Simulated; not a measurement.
`BCCBO` + H₂O → `BCCO` + `BO`  (formal hydrolysis of a C–B bond)

Calculated with an electronic-structure code (gas phase, PBE0-D4/def2-TZVP geometries, no zero-point term in ΔE). CCSD(T)/CBS adds triple-zeta CCSD(T) − MP2 to the extrapolated MP2 energy (def2 sets, frozen cores). This one scheme is used for every species. DFT in def2-TZVPP. B3LYP here is the variant with VWN-RPA as its local correlation; programs differ in this. Each species was taken in one conformer, which may not be the lowest.

```json
{"level": "B3LYP-D4", "ΔE (kcal/mol)": "17.9"}
{"level": "B2PLYP", "ΔE (kcal/mol)": "17.9"}
{"level": "PBE0", "ΔE (kcal/mol)": "18.9"}
{"level": "B3LYP", "ΔE (kcal/mol)": "16.9"}
{"level": "MP2/def2-TZVPP", "ΔE (kcal/mol)": "20.3"}
{"level": "CCSD/def2-TZVPP", "ΔE (kcal/mol)": "18.7"}
{"level": "HF/def2-QZVPP", "ΔE (kcal/mol)": "15.2"}
{"level": "HF/CBS(def2)", "ΔE (kcal/mol)": "15.2"}
```

**Question.** What does CCSD(T)/CBS give? (Best estimate.)

**Answer.** The calculation gave: +20.2 kcal/mol. The listed levels differ from it by -2.3, -2.3, -1.3, -3.3, 0.1, -1.5, -5.0, -5.0 kcal/mol.

Largest T1 diagnostic among the species: 0.014.

The D4 term adds +1.0 kcal/mol with B3LYP and +0.6 kcal/mol with PBE0; it sums over pairs of atoms, weighted by their polarisabilities, and B3LYP, whose exchange is more repulsive, gets the larger term. In def2-TZVPP, CCSD(T) changes the Hartree–Fock value by +3.9 kcal/mol (the triples alone add +0.3 kcal/mol) and MP2 changes it by +5.2 kcal/mol.

CCSD(T)/CBS has its own doubt, a few kJ/mol and more with outer-core shells, so smaller differences from it don't rank the levels.

Wall times of runs on species here (3 to 13 atoms): PBE0-D4/def2-TZVPP single point (4 runs), 0.2 to 2.8 s each on 2 to 4 threads; PBE0-D4/def2-TZVP vibrational analysis (3 runs), 0.8 to 74 s each on 2 threads; CCSD(T)/def2-QZVPP single point (2 runs), 1.4 to 37 s each on 2 threads; CCSD(T)/def2-TZVPP single point (4 runs), 0.3 s to 2.9 min each on 2 to 4 threads. They ran on Arm Neoverse V2 or Intel Xeon 6975P-C (where recorded). Some hosts were shared with other jobs. The program was a development build.
